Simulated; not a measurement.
**Ligand exchange: CH3I + CH7FSi2 → SiH3I + C2H7FSi**

Species: CH3I (methyl iodide) `CI`, singlet; CH7FSi2 `F[SiH2]C[SiH3]`, singlet; SiH3I `[SiH3]I`, singlet; C2H7FSi `CC[SiH2]F`, singlet. The partners trade CH3 for SiH3: I–CH3 and C–SiH3 bonds give way to I–SiH3 and C–CH3.

Shapes, held fixed at every level: PBE0-D4/def2-TZVP. Flexible molecules stand in one conformer, not always the lowest. Programs: an electronic-structure code. Electronic energies: no zero-point or thermal term.

Estimate ΔE of this reaction.

The highest level, CCSD(T)/def2-TZVPP, gives ΔE = -69.5 kJ/mol; the levels span -83.2 to -69.5. The column of differences is taken from that level and isn't an error. No measured value is set beside it here. For atoms past krypton def2 sets carry core potentials with scalar relativity. Outer-core shells of I are correlated in most correlated rows, in sets that cover them unevenly.

```
               level                    kind  ΔE (kJ/mol)  less CCSD(T)/def2-TZVPP
       HF/def2-TZVPP            Hartree–Fock        -83.2                    -13.7
r2SCAN-D4/def2-TZVPP                meta-GGA        -74.2                     -4.7
  wB97M-V/def2-TZVPP  range-separated hybrid        -73.5                     -4.0
  wB97X-V/def2-TZVPP  range-separated hybrid        -75.2                     -5.7
      MP2/def2-TZVPP     perturbation theory        -73.2                     -3.7
     CCSD/def2-TZVPP   coupled cluster or CI        -71.9                     -2.4
  CCSD(T)/def2-TZVPP   coupled cluster or CI        -69.5                      0.0
```

Run times: 19 timed runs behind this (inputs of 5 to 11 atoms) took 1.4 s to 1.7 min of wall time each (median 6.5 s), on 2 to 4 threads of various AMD EPYC and Arm Neoverse processors (where recorded), plus one NVIDIA H100 GPU for 2 of the runs. Some hosts and some GPUs were shared, and the program was a development build.
